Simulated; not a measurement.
All-electron atom: neutral tennessine in [Rn] 5f14 6d10 7s1.5 7p5.5 (fractional occupations, a model configuration). All-electron calculation, scalar-relativistic Kohn-Sham, PBE, spin-polarised, spherical densities, point nucleus; open shells are filled with parallel spins first (spin-orbit coupling, left out, can overturn this in heavy ions). Program: a radial shooting solver on a logarithmic mesh with Libxc functionals. Some entries of the table are withheld. Estimate them.

orbital,occ.,eigenvalue (hartree),<r> (bohr),<1/r> (bohr^-1)
1s up,1,-8094.567,0.008819,222.6
1s down,1,-8094.566,0.008819,222.6
2s up,1,-1689.306,0.03726,52.08
2s down,1,-1689.305,0.03726,52.08
2p up,3,-1205.635,0.03922,33.36
2p down,3,-1205.634,0.03922,33.36
3s up,1,-457.5535,0.09828,18.04
3s down,1,-457.5530,0.09828,18.04
3p up,3,-329.7744,0.1105,13.09
3p down,3,-329.7740,0.1105,13.09
3d up,5,-263.0858,0.1026,11.66
3d down,5,-263.0853,0.1026,11.66
4s up,1,-134.1311,0.2099,7.781
4s down,1,-134.1304,0.2099,7.781
4p up,3,-93.06043,0.2416,5.984
4p down,3,-93.05972,0.2416,5.984
4d up,5,-67.74814,0.2500,5.321
4d down,5,-67.74737,0.2500,5.321
4f up,7,-45.15353,0.2362,4.943
4f down,7,-45.15281,0.2362,4.943
5s up,1,-36.80826,0.4111,3.683
5s down,1,-36.80722,0.4111,3.683
5p up,3,-23.03494,0.4855,2.890
5p down,3,-23.03383,0.4855,2.890
5d up,5,-13.64751,0.5441,2.476
5d down,5,-13.64606,0.5441,2.476
6s up,1,-7.76481,0.8148,1.719
6s down,1,-7.76247,0.8148,1.719
5f up,7,-5.18251,0.6254,2.066
5f down,7,-5.18074,0.6254,2.066
6p up,3,-3.82387,1.025,1.297
6p down,3,-3.82018,1.024,1.298
6d up,5,-1.18287,1.348,(1)
6d down,5,-1.17277,1.344,(2)
7s up,1,-0.96416,1.841,(3)
7s down,0.5,-0.94484,1.840,(4)
7p up,3,-0.24718,2.799,0.4505
7p down,2.5,-0.23074,2.834,0.4454

Answer. 
(1) 6d up <1/r> (bohr^-1): 0.9622
(2) 6d down <1/r> (bohr^-1): 0.9651
(3) 7s up <1/r> (bohr^-1): 0.7064
(4) 7s down <1/r> (bohr^-1): 0.7075

The calculation behind this took 0.57 s (wall time) on one thread (processor not recorded).
